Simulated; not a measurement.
Reactions of FGeH2I, SMILES `[F][GeH2][I]`.

Computed with an electronic-structure code on PBE0-D4/def2-TZVP structures; ΔE is electronic, products minus reactants. CCSD(T)/CBS is the MP2 limit (def2-TZVPP, def2-QZVPP) plus CCSD(T) − MP2 in def2-TZVPP, frozen cores. This one scheme is used for every species. Double bonds are as drawn, so ΔE can hold a change between cis and trans. Functionals use def2-TZVPP. No spin–orbit coupling; open shells (•) take unrestricted orbitals. Elements past krypton have def2 core potentials. For Ga, Ge, I outer-core shells are correlated without core-valence functions, which leaves a few kJ/mol of doubt a bond. Scalar relativity is left out up to krypton. Each species was taken in one conformer, which may not be the lowest.

```
                                                                         reaction  PBE0-D4 (kJ/mol)  ωB97X-V (kJ/mol)
                                      `[F][GeH2][I]` + HCl → `[F][GeH2][Cl]` + HI                 8                 3
                  `[F][GeH2][I]` + `C[SiH2]C(O)O` → `C[SiH2][GeH2][F]` + `OC(O)I`                82                90
                                                 `[F][GeH2][I]` → `FI` + `[GeH2]`               472               467
    `[F][GeH2][I]` + `F[Si](F)(F)[SiH2]Cl` → `[F][GeH2][SiH2]Cl` + `F[Si](F)(F)I`                -5                -4
`[F][GeH2][I]` + `[SiH3][Ga]([Cl])[Cl]` → `[F][GeH]([Cl])[I]` + `[SiH3][GaH][Cl]`                53                54
                                                 `[F][GeH2][I]` → `[F][GeH]` + HI               207               202
                               `[F][GeH2][I]` + `[SiH3]`• → `[F][GeH][I]`• + SiH₄               -42               -44
                `[F][GeH2][I]` + `C/N=C\[SiH3]` → `[F][GeH2]/[N]=C/[SiH3]` + `CI`                64                56
                                   `[F][GeH2][I]` + CH₃OH → `C[O][GeH2][I]` + H–F                34                37
                                      `[F][GeH2][I]` + H₂O → `[OH][GeH2][F]` + HI                49                37
```

Problem. Give the CCSD(T)/CBS values in the same order. (Best estimate.)

Solution. Computed: 8, 86, 463, -9, 55, 198, -37, 48, 26, 45 kJ/mol.

Largest T1 diagnostic: 0.015, for `[SiH3]`•.

Wall times of runs on species here (2 to 13 atoms): PBE0-D4/def2-TZVPP single point (27 runs), 0.15 to 9 s each on 2 to 4 threads; CCSD(T)/def2-TZVPP single point (27 runs), 0.25 s to 11 min each on 2 to 4 threads, plus one NVIDIA H100 GPU for 4 of the runs; PBE0-D4/def2-TZVP relaxation (27 runs), 0.65 to 77 s each on 2 to 4 threads, plus one NVIDIA H100 GPU for one of the runs; PBE0-D4/def2-TZVP vibrational analysis (25 runs), 0.8 s to 6.6 min each on 2 to 4 threads, plus one NVIDIA H100 GPU for one of the runs. They ran on various AMD EPYC, Arm Neoverse and Intel Xeon processors (where recorded). Some hosts and some GPUs were shared with other jobs. The program was a development build.
